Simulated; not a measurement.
Species: the cerium ion Ce+. Configuration: [Xe] 4f1 5d2. Calculated with a radial shooting solver on a logarithmic mesh with Libxc functionals: Dirac Kohn-Sham, PBE, spin-unpolarised, spherical densities, point nucleus; open shells fill j = l - 1/2 first.

Normalised radial functions P(r) = r R(r) (large component), r in bohr:

| r | 5p1/2 | 6s1/2 |
|---|---|---|
| 0.001007 | 0.0020 | 0.0119 |
| 0.001173 | 0.0023 | 0.0135 |
| 0.001365 | 0.0028 | 0.0153 |
| 0.001589 | 0.0034 | 0.0174 |
| 0.001865 | 0.0042 | 0.0197 |
| 0.002171 | 0.0051 | 0.0222 |
| 0.002527 | 0.0062 | 0.0249 |
| 0.002942 | 0.0077 | 0.0278 |
| 0.003425 | 0.0095 | 0.0309 |
| 0.003988 | 0.0117 | 0.0341 |
| 0.004642 | 0.0145 | 0.0375 |
| 0.005404 | 0.0181 | 0.0408 |
| 0.006291 | 0.0225 | 0.0440 |
| 0.007383 | 0.0283 | 0.0470 |
| 0.008595 | 0.0352 | 0.0493 |
| 0.01001 | 0.0437 | 0.0508 |
| 0.01165 | 0.0541 | 0.0510 |
| 0.01356 | 0.0665 | 0.0496 |
| 0.01579 | 0.0812 | 0.0462 |
| 0.01838 | 0.0982 | 0.0403 |
| 0.0214 | 0.1174 | 0.0315 |
| 0.02491 | 0.1382 | 0.0196 |
| 0.02923 | 0.1608 | 0.0038 |
| 0.03403 | 0.1813 | -0.0140 |
| 0.03961 | 0.1982 | -0.0333 |
| 0.04612 | 0.2084 | -0.0525 |
| 0.05369 | 0.2078 | -0.0690 |
| 0.0625 | 0.1920 | -0.0798 |
| 0.07276 | 0.1570 | -0.0816 |
| 0.08471 | 0.1004 | -0.0714 |
| 0.09861 | 0.0230 | -0.0476 |
| 0.1157 | -0.0749 | -0.0092 |
| 0.1347 | -0.1716 | 0.0353 |
| 0.1568 | -0.2541 | 0.0791 |
| 0.1826 | -0.3013 | 0.1110 |
| 0.2126 | -0.2934 | 0.1194 |
| 0.2474 | -0.2181 | 0.0963 |
| 0.2881 | -0.0779 | 0.0415 |
| 0.3354 | 0.1048 | -0.0349 |
| 0.3904 | 0.2889 | -0.1125 |
| 0.4581 | 0.4278 | -0.1672 |
| 0.5334 | 0.4580 | -0.1701 |
| 0.6209 | 0.3626 | -0.1150 |
| 0.7228 | 0.1496 | -0.0115 |
| 0.8415 | -0.1393 | 0.1131 |
| 0.9796 | -0.4415 | 0.2214 |
| 1.14 | -0.6937 | 0.2785 |
| 1.328 | -0.8492 | 0.2621 |
| 1.546 | -0.8875 | 0.1685 |
| 1.814 | -0.8114 | 0.0046 |
| 2.112 | -0.6638 | -0.1800 |
| 2.458 | -0.4875 | -0.3552 |
| 2.862 | -0.3212 | -0.4889 |
| 3.332 | -0.1890 | -0.5607 |
| 3.878 | -0.0982 | -0.5641 |
| 4.515 | -0.0444 | -0.5065 |
| 5.256 | -0.0172 | -0.4073 |
| 6.119 | -0.0055 | -0.2917 |
| 7.181 | -0.0013 | -0.1784 |
| 8.36 | -0.0003 | -0.0962 |
| 9.732 | 0.0000 | -0.0440 |
| 11.33 | 0.0000 | -0.0168 |
| 13.19 | 0.0000 | -0.0052 |

5p1/2: eigenvalue -28.973 eV, 3 radial nodes at r = 0.103, 0.308, 0.784 bohr, <r> = 1.71 bohr, 90 % of the charge inside 2.50 bohr. 6s1/2 (empty): eigenvalue -7.573 eV, 5 radial nodes at r = 0.0302, 0.120, 0.314, 0.733, 1.82 bohr, <r> = 4.13 bohr, 90 % of the charge inside 5.99 bohr.

Run time: the run behind this took 0.24 s of wall time on one thread of Arm Neoverse N1. The host was shared with other jobs.
